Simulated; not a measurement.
A set of 12 reactions (ligand exchange), with CCSD(T)/CBS values in kJ/mol:

```json
{"reaction": "`F[SiH2]C(F)[SiH3]` + `CSCS` → `CSCS[SiH3]` + `FC[SiH2]F`", "ΔE": "-71.4"}
{"reaction": "`B[SiH](O)F` + `CS[SiH2]O` → `BO[SiH2]SC` + `O[SiH2]F`", "ΔE": "-167.0"}
{"reaction": "`BC(O)[SiH3]` + `[OH][Cd][OH]` → `[OH][Cd][O][SiH3]` + `BCO`", "ΔE": "-107.8"}
{"reaction": "`[SiH3][GeH2][B](Cl)Cl` + `N=C([SiH3])S` → `N=C([SiH3])S[SiH3]` + `Cl[B](Cl)[GeH3]`", "ΔE": "-24.0"}
{"reaction": "`BOB[SiH2][AlH2]` + `C1N[SiH2]1` → `[AlH2][N]1C[SiH2]1` + `BOB[SiH3]`", "ΔE": "-100.5"}
{"reaction": "`N[SiH](N)Cl` + H–F → `N[SiH](F)Cl` + NH₃", "ΔE": "-79.5"}
{"reaction": "`[AlH2][SiH]1CSC1` + `OC[SiH](F)F` → `F[SiH](F)C[O][AlH2]` + `C1[SiH2]CS1`", "ΔE": "-99.8"}
{"reaction": "`N[SiH](F)[O][SnH3]` + `N[SiH](N)O` → `N[Si@H](O)N[Si@@H](N)F` + `[OH][SnH3]`", "ΔE": "55.4"}
{"reaction": "`C[O][Al]([SH])[SH]` + NH₃ → `[NH2][Al]([SH])[SH]` + CH₃OH", "ΔE": "45.0"}
{"reaction": "`[SiH3][GeH2][B](Cl)Cl` + `C=CCS` → `C=CCS[SiH3]` + `Cl[B](Cl)[GeH3]`", "ΔE": "-36.2"}
{"reaction": "`BC(O)[SiH3]` + `[OH][GeH]` → `[SiH3][O][GeH]` + `BCO`", "ΔE": "-93.7"}
{"reaction": "`C#[C][Ti]([OH])([F])[F]` + `O=C/C=C\\O` → `[OH][Ti-]1([F])([F])[O]C=CC=[O+]1` + `C#C`", "ΔE": "-143.4"}
```

Program: an electronic-structure code. Geometries: PBE0-D4/def2-TZVP. ΔE: electronic, gas phase. CCSD(T)/CBS adds triple-zeta CCSD(T) − MP2 to the extrapolated MP2 energy (def2 sets, frozen cores). This one scheme is used for every species. Functionals use def2-TZVPP. B3LYP here is the variant with VWN-RPA as its local correlation; programs differ in this. Elements past krypton have def2 core potentials. For Cd, Ge, Sn, Ti outer-core shells are correlated without core-valence functions, which leaves a few kJ/mol of doubt a bond. Scalar relativity is left out up to krypton. Each species was taken in one conformer, which may not be the lowest. Close contacts that the SMILES don't draw, and that count in the energies: O···B 1.68 Å in `BCO`; S···Al 2.51 Å in `[AlH2][SiH]1CSC1`; S···Si 2.59 Å in `C1[SiH2]CS1`.

Give the mean, mean absolute and largest difference (level minus CCSD(T)/CBS, kJ/mol) for: PBE-D4, B3LYP-D4, ωB97X-V, ωB97M-V, B2PLYP, PBE, MP2/def2-TZVPP, SCS-MP2/def2-TZVPP, CCSD/def2-TZVPP, CCSD(T)/def2-TZVPP, HF/def2-QZVPP, SCS-MP2/def2-QZVPP, HF/CBS(def2), MP2/CBS(def2). (Best estimate.)

The calculation gave: 
| level | mean | mean absolute | largest |
| --- | --- | --- | --- |
| PBE-D4 | 10.7 | 13.2 | 35.6 |
| B3LYP-D4 | -0.1 | 4.3 | -14.4 |
| ωB97X-V | -0.2 | 2.5 | 4.9 |
| ωB97M-V | -1.0 | 2.7 | 6.1 |
| B2PLYP | -1.8 | 4.8 | -17.1 |
| PBE | 11.4 | 13.9 | 36.9 |
| MP2/def2-TZVPP | -3.5 | 6.4 | -14.4 |
| SCS-MP2/def2-TZVPP | -5.0 | 7.9 | -17.5 |
| CCSD/def2-TZVPP | -1.9 | 4.2 | -10.9 |
| CCSD(T)/def2-TZVPP | -0.8 | 2.9 | -8.2 |
| HF/def2-QZVPP | -11.1 | 15.2 | -53.1 |
| SCS-MP2/def2-QZVPP | -4.8 | 7.4 | -16.3 |
| HF/CBS(def2) | -11.2 | 15.3 | -53.5 |
| MP2/CBS(def2) | -2.7 | 4.8 | -11.5 |

The largest T1 diagnostic in the set is 0.023, for `[OH][Ti-]1([F])([F])[O]C=CC=[O+]1` (customary mark 0.02).

CCSD(T)/CBS is a level of theory with its own doubt, and the functionals carry their triple-zeta basis error, so these figures describe this set and don't rank the functionals.

Wall times of runs on species here (2 to 15 atoms): PBE-D4/def2-TZVPP single point (43 runs), 0.2 to 5.5 s each on 2 to 4 threads, plus one NVIDIA H100 GPU for 3 of the runs; B3LYP-D4/def2-TZVPP single point (43 runs), 0.25 to 9.5 s each on 2 to 4 threads, plus one NVIDIA H100 GPU for 3 of the runs; B97M-V/def2-TZVPP single point (34 runs), 0.45 to 16 s each on 2 to 4 threads, plus one NVIDIA H100 GPU for one of the runs; wB97M-V/def2-TZVPP single point (43 runs), 0.55 to 21 s each on 2 to 4 threads, plus one NVIDIA H100 GPU for 3 of the runs; PBE0-D4/def2-TZVP relaxation (43 runs), 0.76 s to 2.9 min each on 2 to 4 threads, plus one NVIDIA H100 GPU for 5 of the runs; PBE0-D4/def2-TZVP vibrational analysis (34 runs), 1.2 s to 4.2 min each on 2 to 4 threads, plus one NVIDIA H100 GPU for one of the runs. They ran on various AMD EPYC, Arm Neoverse and Intel Xeon processors (where recorded). Some hosts and some GPUs were shared with other jobs. The program was a development build.
